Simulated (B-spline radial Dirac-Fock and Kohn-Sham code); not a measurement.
# 1s emission of Am

System: neutral americium, [Rn] 5f7 7s2.

Level of theory: independent-particle radiative and Coulomb Auger rates from relativistic LDA hole-state orbitals, with Dirac-Fock energies; an atomic code on a B-spline grid.

```
        line  multipole  energy (eV)  rate (s⁻¹)  share (%)  tabulated share (%)
        K-L1         M1     101156.6    2.30e+14      0.146                    –
  Kα2 (K-L2)         E1     102019.3    4.72e+16       30.1                 30.1
  Kα1 (K-L3)         E1     106460.0    7.45e+16       47.5                 47.4
        K-M1         M1     118829.7    7.40e+13     0.0471                    –
  Kβ3 (K-M2)         E1     119220.5    8.52e+15       5.43                 5.65
  Kβ1 (K-M3)         E1     120261.0    1.69e+16       10.8                 11.1
Kβ5'' (K-M4)         E2     120870.7    3.24e+14      0.207                    –
 Kβ5' (K-M5)         E2     121075.3    3.63e+14      0.231                    –
Kβ2'' (K-N2)         E1     123520.4    2.15e+15       1.37                 1.47
 Kβ2' (K-N3)         E1     123798.4    4.45e+15       2.84                 3.02
        K-N4         E2     124081.7    9.76e+13     0.0622                    –
        K-N5         E2     124132.3    1.10e+14     0.0700                    –
        K-O2         E1     124669.8    5.36e+14      0.341                    –
        K-O3         E1     124737.0    1.10e+15      0.703                    –
        K-O5         E2     124856.3    2.37e+13     0.0151                    –
        K-P2         E1     124937.9    9.21e+13     0.0587                    –
        K-P3         E1     124948.8    1.70e+14      0.109                    –
```

The listed lines hold 100.0 % of the radiative rate. The radiative width is 103 eV in the length form and 106 eV in the velocity form; the two differ because the transition energies are not eigenvalue differences of the potential that gave the orbitals. Kα2/Kα1 is 0.634 and Kβ/Kα is 0.288; a single-potential model such as this gives Kβ/Kα some per cent low, since it omits exchange and overlap corrections. Tabulated shares: Scofield radiative rates as tabulated in xraylib 4.2.

Values without a named source are computed, but for edge energies of neutral atoms, which are taken from tables.
